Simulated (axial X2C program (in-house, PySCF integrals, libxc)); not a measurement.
**Which molecule has these constants?**

Computed with an in-house relativistic program for diatomic molecules, spin-free (one-electron X2C) or two-component (2c: spin–orbit coupling with atomic mean-field Coulomb and Gaunt terms, which also bring small scalar terms), in Dyall basis sets with cores contracted in-house; open shells are unrestricted.

A two-component CCSD(T) calculation in a Dyall 3-zeta basis gave Re = 2.762 Å, ωe = 283.4 cm⁻¹, De = 2.74 eV, Ω = 0.

Which molecule is it?
A. CaCl⁺
B. CaAt⁺
C. CaI⁺
D. CaF⁺
E. CaBr⁺

C. The others have CaF⁺ 1.916 Å and 656.1 cm⁻¹ (Ω = 0); CaAt⁺ 2.868 Å and 244.8 cm⁻¹ (Ω = 0); CaCl⁺ 2.384 Å and 428.4 cm⁻¹ (Ω = 0); CaBr⁺ 2.534 Å and 335.9 cm⁻¹ (Ω = 0).

Frozen shells (counts by l): CaI⁺ I 4s3p2d, Ca 3s2p, 8 electrons correlated; CaF⁺ Ca 3s2p, F 1s, 8 electrons correlated; CaAt⁺ At 5s4p3d1f, Ca 3s2p, 8 electrons correlated; CaCl⁺ Ca 3s2p, Cl 2s1p, 8 electrons correlated; CaBr⁺ Br 3s2p1d, Ca 3s2p, 8 electrons correlated. Coupled cluster in natural virtuals with an MP2 remainder. Where the outer core of a metal is frozen, bonds come out longer and ionisation energies lower.

Each entry is the lowest single determinant of a limited PBE0 search at one distance. De goes to single-determinant-based atoms at the same level (for ions the charge split of lowest energy) and is withheld (n/a) where an atom does not fit its ground term or J level. Main or longest-lived isotopes.

Time and hardware: 5 timed runs behind this (inputs of 2 atoms) needed 10 to 19 s of wall time each (median 17 s), on one thread of various Arm Neoverse processors (where recorded). Some hosts were shared with other jobs.
